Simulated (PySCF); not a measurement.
Isomers of C2H8BN, one conformer each. Method: core-valence-separated Tamm–Dancoff BHandHLYP/aug-pcX-1 (pcseg-1 on H) in PySCF, non-relativistic, gas phase, PBE0-D3(BJ)/def2-SVP geometry. The energies are unshifted.

P. `BN(C)C`
Q. `CB(C)N`
R. `BNCC`

Main lines, eV (oscillator strength):
1. C K: 285.3 (0.010), 286.0 (0.026), 286.1 (0.023), 286.3 (0.018), 286.9 (0.007); N K: 398.6 (0.032), 399.8 (0.020), 402.2 (0.006), 402.5 (0.009); B K: 186.8 (0.077), 190.2 (0.008), 190.7 (0.012)
2. C K: 284.4 (0.010), 285.1 (0.015), 285.3 (0.046), 285.6 (0.037), 285.7 (0.009); N K: 399.2 (0.010), 399.3 (0.031), 400.1 (0.030), 401.1 (0.003), 401.8 (0.004); B K: 187.4 (0.089), 191.7 (0.009)
3. C K: 286.2 (0.024), 286.5 (0.026), 287.1 (0.062), 287.3 (0.028), 287.5 (0.049); N K: 398.8 (0.032), 401.6 (0.016), 401.8 (0.006), 402.2 (0.006); B K: 186.8 (0.074), 190.8 (0.019), 191.3 (0.012)
Listed: the first five lines at most of each edge with a tenth or more of its strongest line's intensity; roots within 0.03 eV on the same or equivalent atoms are summed. Only the lowest roots were sought, and the top ones are left out.

Question: Which spectrum belongs to which isomer?

Answer: 1 = R, 2 = Q, 3 = P.
- P: first C line listed at 286.2 eV, hole on the N-methyl carbon; first N line listed at 398.8 eV, hole on the boron-bound nitrogen; first B line listed at 186.8 eV, hole on the three-coordinate boron.
- Q: first C line listed at 284.4 eV, hole on the sp3 carbon bound to boron; first N line listed at 399.2 eV, hole on the boron-bound nitrogen; first B line listed at 187.4 eV, hole on the three-coordinate boron.
- R: first C line listed at 285.3 eV, hole on the methyl carbon; first N line listed at 398.6 eV, hole on the boron-bound nitrogen; first B line listed at 186.8 eV, hole on the three-coordinate boron.

Question: What are the ground-state energies of the isomers at BHandHLYP/aug-pcX-1 (pcseg-1 on H), relative to the lowest?

Answer: P 135.2, Q 0.0, R 106.9 kJ/mol (electronic energies on these geometries, no dispersion or zero-point terms).

Time and hardware: 3 timed runs behind this (inputs of 12 atoms) needed 8.3 to 14 s of wall time each, on one thread of Arm Neoverse V2 or Intel Xeon at 2.7 GHz (where recorded). Some hosts were shared with other jobs.
